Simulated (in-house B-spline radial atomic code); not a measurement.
Ionisation energies with and without relativity, with size and susceptibility from the Dirac run. Dirac energy differences include first-order Breit, QED and recoil terms. NIST's values go from ground level to ground level; the uncertainty of those that are theory runs from under 0.1 % in few-electron ions to several per cent in heavy many-electron ones. Computed with a radial B-spline atomic code at the basis-set limit: non-relativistic Hartree-Fock and Dirac-Hartree-Fock, averages of the configuration (point nuclei without relativity, finite nuclei with it).

For ions that NIST doesn't list, the configuration is carried over from the isoelectronic series.

```json
{"ion": "Ne3+", "configuration": "[He] 2s2 2p3", "configuration after": "[He] 2s2 2p2", "ionisation non-relativistic (eV)": "93.30", "ionisation Dirac Breit and QED (eV)": "93.29", "tabulated value (eV)": "97.19", "tabulated kind": "semi-empirical", "radius at density 0.001 (bohr)": "2.155", "diamagnetic susceptibility (10⁻⁶ cm³/mol)": "-2.8975"}
{"ion": "Cr3+", "configuration": "[Ar] 3d3", "configuration after": "[Ar] 3d2", "ionisation non-relativistic (eV)": "?", "ionisation Dirac Breit and QED (eV)": "?", "tabulated value (eV)": "?", "tabulated kind": "semi-empirical", "radius at density 0.001 (bohr)": "?", "diamagnetic susceptibility (10⁻⁶ cm³/mol)": "?"}
{"ion": "Ru3+", "configuration": "[Kr] 4d5", "configuration after": "[Kr] 4d4", "ionisation non-relativistic (eV)": "43.54", "ionisation Dirac Breit and QED (eV)": "42.98", "tabulated value (eV)": "45", "tabulated kind": "tabulated theory", "radius at density 0.001 (bohr)": "3.2", "diamagnetic susceptibility (10⁻⁶ cm³/mol)": "-20.801"}
{"ion": "Dy3+", "configuration": "[Xe] 4f9", "configuration after": "[Xe] 4f8", "ionisation non-relativistic (eV)": "45.76", "ionisation Dirac Breit and QED (eV)": "40.59", "tabulated value (eV)": "41.23", "tabulated kind": "semi-empirical", "radius at density 0.001 (bohr)": "3.177", "diamagnetic susceptibility (10⁻⁶ cm³/mol)": "-26.947"}
{"ion": "Pt3+", "configuration": "[Xe] 4f14 5d7", "configuration after": "[Xe] 4f14 5d6", "ionisation non-relativistic (eV)": "45.46", "ionisation Dirac Breit and QED (eV)": "44.08", "tabulated value (eV)": "43", "tabulated kind": "tabulated theory", "radius at density 0.001 (bohr)": "3.304", "diamagnetic susceptibility (10⁻⁶ cm³/mol)": "-29.516"}
{"ion": "Rf3+", "configuration": "[Rn] 5f14 7s1", "configuration after": "[Rn] 5f14", "ionisation non-relativistic (eV)": "?", "ionisation Dirac Breit and QED (eV)": "?", "tabulated value (eV)": "?", "tabulated kind": "tabulated theory", "radius at density 0.001 (bohr)": "?", "diamagnetic susceptibility (10⁻⁶ cm³/mol)": "?"}
{"ion": "Sg3+", "configuration": "[Rn] 5f14 6d3", "configuration after": "[Rn] 5f14 6d2", "ionisation non-relativistic (eV)": "35.24", "ionisation Dirac Breit and QED (eV)": "33.22", "tabulated value (eV)": "35.5", "tabulated kind": "semi-empirical", "radius at density 0.001 (bohr)": "3.649", "diamagnetic susceptibility (10⁻⁶ cm³/mol)": "-40.794"}
{"ion": "Fl3+", "configuration": "[Rn] 5f14 6d10 7s1", "configuration after": "[Rn] 5f14 6d9 7s1", "ionisation non-relativistic (eV)": "53.76", "ionisation Dirac Breit and QED (eV)": "49.34", "tabulated value (eV)": "-", "tabulated kind": "-", "radius at density 0.001 (bohr)": "3.498", "diamagnetic susceptibility (10⁻⁶ cm³/mol)": "-44.161"}
```

Fill in the row of Cr3+.

ionisation non-relativistic (eV): 47.02; ionisation Dirac Breit and QED (eV): 46.77; tabulated value (eV): 49.16; radius at density 0.001 (bohr): 2.747; diamagnetic susceptibility (10⁻⁶ cm³/mol): -10.435.

Fill in the row of Rf3+.

ionisation non-relativistic (eV): 26.01; ionisation Dirac Breit and QED (eV): 30.54; tabulated value (eV): 31.87; radius at density 0.001 (bohr): 3.867; diamagnetic susceptibility (10⁻⁶ cm³/mol): -40.759.

Time and hardware: 32 timed runs behind this took 0.02 to 3.3 s of wall time each (median 0.47 s), on one thread (processor not recorded).
